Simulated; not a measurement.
A set of 12 reactions (ligand exchange), with CCSD(T)/CBS values in kJ/mol:

```
                                                                        reaction      ΔE
`[AlH2][CH2]C(Cl)Cl` + `N[SiH2]O[SiH3]` → `[AlH2][NH][SiH2]O[SiH3]` + `CC(Cl)Cl`   -96.7
       `CO[B]([AlH2])[SiH3]` + `N=C[SiH3]` → `[AlH2]/[N]=C\[SiH3]` + `COB[SiH3]`  -122.1
                                `C[CH](N)[SbH2]` + `C=N` → `C=[N][SbH2]` + `CCN`    -7.2
                `NB[SiH2][SiH3]` + `[OH][AlH2]` → `[AlH2][O]B[SiH2][SiH3]` + NH₃     6.6
                  `[CH3][SnH]([SiH3])[Cl]` + HCl → `[SiH3][SnH]([Cl])[Cl]` + CH₄  -108.8
    `C[SiH2][NH][AlH2]` + `O[SiH2][AlH2]` → `[AlH2][O][SiH2][AlH2]` + `C[SiH2]N`   -50.6
                           `CC[SiH2][SiH2]F` + `OCF` → `FCO[SiH2]F` + `CC[SiH3]`  -112.8
                                      `Cl[BH][SbH2]` + NH₃ → `N[BH][SbH2]` + HCl   -46.7
                `O=COC[SiH3]` + `C[O][AlH][SH]` → `C[O][AlH][S][SiH3]` + `COC=O`   -81.5
                         `C#[C][In]([F])[Cl]` + H–F → `[F][In]([F])[Cl]` + `C#C`   -10.7
                                 `PO[AsH2]` + `N=C(F)F` → `FC(F)=NP` + `O[AsH2]`    11.3
                                   `BN[SiH2]CO` + `O=CO` → `O=CO[SiH2]CO` + `BN`   -45.6
```

Computed with an electronic-structure code on PBE0-D4/def2-TZVP structures; ΔE is electronic, products minus reactants. CBS: MP2 limit from def2 TZ/QZ plus the TZ coupled-cluster correction, frozen cores. This one scheme is used for every species. Functionals use def2-TZVPP. B3LYP here is the variant with VWN-RPA as its local correlation; programs differ in this. Elements past krypton have def2 core potentials. For As, In, Sb, Sn outer-core shells are correlated without core-valence functions, which leaves a few kJ/mol of doubt a bond. Scalar relativity is left out up to krypton. Each species was taken in one conformer, which may not be the lowest. Close contacts that the SMILES don't draw, and that count in the energies: Cl···Al 2.53 Å in `[AlH2][CH2]C(Cl)Cl`.

Task: Give the mean, mean absolute and largest difference (level minus CCSD(T)/CBS, kJ/mol) for: r2SCAN-D4, B3LYP-D4, ωB97X-V, B2PLYP, B3LYP, HF/def2-TZVPP, MP2/def2-TZVPP, CCSD/def2-TZVPP, CCSD(T)/def2-TZVPP, HF/def2-QZVPP, MP2/def2-QZVPP, SCS-MP2/def2-QZVPP, MP2/CBS(def2), CCSD/CBS(def2). (An estimate is asked.)

Result: Computed: 
| level | mean | mean absolute | largest |
| --- | --- | --- | --- |
| r2SCAN-D4 | -1.7 | 4.6 | -12.2 |
| B3LYP-D4 | -3.6 | 4.4 | -11.6 |
| ωB97X-V | -1.5 | 3.0 | -9.8 |
| B2PLYP | -4.0 | 4.6 | -10.6 |
| B3LYP | -4.8 | 6.0 | -16.0 |
| HF/def2-TZVPP | -11.3 | 12.2 | -22.8 |
| MP2/def2-TZVPP | -0.4 | 3.9 | 12.1 |
| CCSD/def2-TZVPP | -0.4 | 2.6 | 5.6 |
| CCSD(T)/def2-TZVPP | 1.0 | 2.0 | 6.9 |
| HF/def2-QZVPP | -12.2 | 13.3 | -24.5 |
| MP2/def2-QZVPP | -1.3 | 3.2 | -10.7 |
| SCS-MP2/def2-QZVPP | -3.2 | 3.5 | -11.0 |
| MP2/CBS(def2) | -1.4 | 3.3 | -10.6 |
| CCSD/CBS(def2) | -1.5 | 1.7 | -4.0 |

The largest T1 diagnostic in the set is 0.016, for `O=CO` (customary mark 0.02).

CCSD(T)/CBS is a level of theory with its own doubt, and the functionals carry their triple-zeta basis error, so these figures describe this set and don't rank the functionals.

Wall times of runs on species here (2 to 14 atoms): PBE0-D4/def2-TZVPP single point (46 runs), 0.15 to 5.5 s each; r2SCAN-D4/def2-TZVPP single point (46 runs), 0.5 to 8 s each; wB97X-V/def2-TZVPP single point (46 runs), 0.4 to 13 s each; MP2/def2-QZVPP single point (37 runs), 4.3 to 37 s each; PBE0-D4/def2-TZVP relaxation (46 runs), 0.65 s to 3.1 min each; PBE0-D4/def2-TZVP vibrational analysis (36 runs), 1.2 s to 4.3 min each. They ran on 2 to 4 threads of various AMD EPYC, Arm Neoverse and Intel Xeon processors (where recorded). Some hosts were shared, so the times are rough. The program was a development build.
